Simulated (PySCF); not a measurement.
**Structure from NMR data**

The spectra below were simulated for a compound CH$_{6}$FNSi.

1H NMR (600 MHz, computed): δ 5.30 (m, 2H), 2.72 (s, 3H), -0.06 (br s, 1H).

13C{1H} NMR (computed): δ 26.9.

Theoretical values (PySCF): shieldings: GIAO PBE0/pcSseg-1, GFN2-xTB geometry. Rapidly exchanging positions averaged, relativity neglected, one conformer, no solvent model.

δ = σ(ref) − σ, references computed at the same level: TMS for 1H (31.72 ppm), 13C (186.93 ppm).

Problem. Deduce the structure.

Solution. 
1. Rings plus π bonds: 0.
2. Carbon types of the structure: 1 × CH3, leaving 3 H on heteroatoms.
3. δC 26.9: methyl carbon bonded to N; pulled downfield by the heteroatom.
4. δH 5.30: hydrogen on a silicon bonded to F, N.
5. δH 2.72: hydrogen on a methyl carbon bonded to N; its carbon carries N, hence the downfield position.
6. δH -0.06: hydrogen on a nitrogen bonded to C, Si; exchangeable; this is the value without hydrogen bonding to other molecules.

The compound is SMILES N(C)[SiH2]F.

OH and NH positions are those of a molecule without intermolecular hydrogen bonds; in solution they move with solvent, concentration and temperature, and exchange usually removes their couplings. Splittings by 19F in the carbon and heteronuclear signals aren't shown, as no couplings were computed. Shifts are as computed. Against solution values, carbons near 30 ppm lie about +3 ppm off and those near 130 ppm about +5 ppm. Of 1211 compounds with measured shifts, 218 miss one by over three times the rms of a fit or turn the order of signals round; such compounds aren't used in these exercises. No couplings were computed; multiplicities are counted from neighbouring protons, with m where these are inequivalent, close in shift, in a saturated or five-membered ring or joined by F or P, and br s for small geminal =CH2 splittings.

Cost: the PBE0/pcSseg-1 NMR shielding run behind this (10 atoms in its input) needed 5.1 s of wall time on one thread of Arm Neoverse V2, with a peak memory of 0.49 GiB. The host was shared, so the time is rough.
